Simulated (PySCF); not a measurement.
## Structure from NMR data

The spectra below were simulated for a compound C5H8Si.

1H NMR (300 MHz, computed): δ 7.03 (m, 1H), 5.69 (m, 1H), 4.69 (m, 2H), 2.15 (d, 3H), 1.97 (t, 1H).

13C{1H} NMR (computed): δ 159.9 (CH), 122.7 (CH), 104.2 (CH), 87.5 (C), 24.6 (CH3).

- NMR shieldings at PBE0/pcSseg-1/GIAO
- coordinates at the GFN2-xTB level
- run in PySCF
- non-relativistic Hamiltonian, equivalent nuclei averaged, no solvent, a single conformation

Chemical shifts δ = σref − σ; 1H (31.72 ppm) and 13C (186.93 ppm) vs TMS, all at this level.

Which candidate is it?
A. CC#C[SiH]1CC1
B. CC1=CC=C[SiH2]1
C. C#C[C@]1(C)C[SiH2]1
D. C#C[SiH2]/C=C\C
E. C=CC#C[SiH2]C
F. C#CC1C[SiH2]C1

Answers

D. 

The formula gives 3 degrees of unsaturation (no ring in the answer). 5 carbon signals for 5 carbons: no two carbons are equivalent. Carbon types of the structure: 1 × C, 3 × CH, 1 × CH3, leaving 2 H on heteroatoms. δC 159.9, 122.7: alkene CH; the olefinic region. δC 104.2: terminal alkyne carbon; the triple bond shields along its axis, which puts it between sp3 and sp2 carbons. δC 87.5: alkyne carbon; sp carbons lie upfield of alkene carbons because the cylindrical π system leaves one tensor component strongly shielded. δC 24.6: allylic methyl carbon; a saturated carbon with 1 carbon neighbour and no heteroatom attached. δH 7.03, 5.69: hydrogen on an alkene CH; attached to an sp2 carbon and in the plane of the double bond.

The others: C=CC#C[SiH2]C has carbons computed at 138.3, 125.0, 114.1, 99.6, -4.5, with a different DEPT pattern; C#C[C@]1(C)C[SiH2]1 would give 6 signals for carbon-bound and other non-exchanging H, not 5; CC#C[SiH]1CC1 would give 4 carbon signals, not 5; CC1=CC=C[SiH2]1 has carbons computed at 157.4, 152.1, 149.7, 131.0, 23.2; C#CC1C[SiH2]C1 would give 4 carbon signals, not 5.

Shifts are as computed. Against solution values, carbons near 30 ppm lie about +3 ppm off and those near 130 ppm about +5 ppm. Of 1309 compounds with measured shifts, 239 miss one by over three times the rms of a fit or turn the order of signals round; such compounds aren't used in these exercises. No couplings were computed; multiplicities are counted from neighbouring protons, with m where these are inequivalent, close in shift, in a saturated or five-membered ring or joined by F or P, and br s for small geminal =CH2 splittings.

Timing: 6 timed runs behind this (PBE0/pcSseg-1 NMR shielding; inputs of 14 atoms) took 17 to 61 s of wall time each (median 29 s), on one thread of various Arm Neoverse and Intel Xeon processors (where recorded). Some hosts were shared with other jobs, which can slow a run.
